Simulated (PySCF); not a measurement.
## ²⁹Si chemical shifts

One conformer, no relativistic terms, no solvent model, one averaged value for each set of equivalent atoms. PBE0/pcSseg-1 with gauge-including orbitals; geometry from GFN2-xTB; PySCF 2.14.

Shieldings were converted by a linear fit to measured shifts: ²⁹Si (scatter 8.9 ppm rms, 25.8 ppm with the 6 outliers that the fit left out vs TMS, solution or neat liquid). A few per cent of atoms miss by over 2 rms, more outside the fitted compound classes.

Problem. Give the ²⁹Si shifts of `FCC#C[SiH2]C#C[SiH3]`, `Cl[SiH2][SiH2]C1(Cl)CC1`, `C#C[SiH2][SiH2]C#CCF`.

Solution. 
```json
{"compound": "[F:1][CH2:2][C:3]#[C:4][SiH2:5][C:6]#[C:7][SiH3:8]", "environment": "Si5: silicon bonded to 2 C, 2 H", "δ (ppm)": "-84.0"}
{"compound": "[F:1][CH2:2][C:3]#[C:4][SiH2:5][C:6]#[C:7][SiH3:8]", "environment": "Si8: silicon bonded to C, 3 H", "δ (ppm)": "-88.4"}
{"compound": "[Cl:1][SiH2:2][SiH2:3][C:4]1([Cl:5])[CH2:6][CH2:7]1", "environment": "Si2: silicon bonded to Cl, Si, 2 H", "δ (ppm)": "-34.9"}
{"compound": "[Cl:1][SiH2:2][SiH2:3][C:4]1([Cl:5])[CH2:6][CH2:7]1", "environment": "Si3: silicon bonded to C, Si, 2 H", "δ (ppm)": "-50.7"}
{"compound": "[CH:1]#[C:2][SiH2:3][SiH2:4][C:5]#[C:6][CH2:7][F:8]", "environment": "Si3: silicon bonded to C, Si, 2 H", "δ (ppm)": "-89.3"}
{"compound": "[CH:1]#[C:2][SiH2:3][SiH2:4][C:5]#[C:6][CH2:7][F:8]", "environment": "Si4: silicon bonded to C, Si, 2 H", "δ (ppm)": "-89.8"}
```

Problem. Order these by ²⁹Si shift, lowest first.
A. Cc1ccc([SiH2]CCl)nc1
B. C=N/C=N\[SiH2]C(=C)OC
C. C=CC(=C)[Si@H](N)F

Solution. B (-58.4 ppm, silicon bonded to C, N, 2 H), A (-44.3 ppm, silicon bonded to 2 C, 2 H), C (-19.1 ppm, silicon bonded to C, F, N, H).

Run times: 6 timed runs behind this (PBE0/pcSseg-1 NMR shielding; inputs of 15 to 20 atoms) took 31 to 88 s of wall time each (median 50 s), on one thread of Arm Neoverse N1 or Arm Neoverse V2. The hosts were shared with other jobs, which can slow a run.
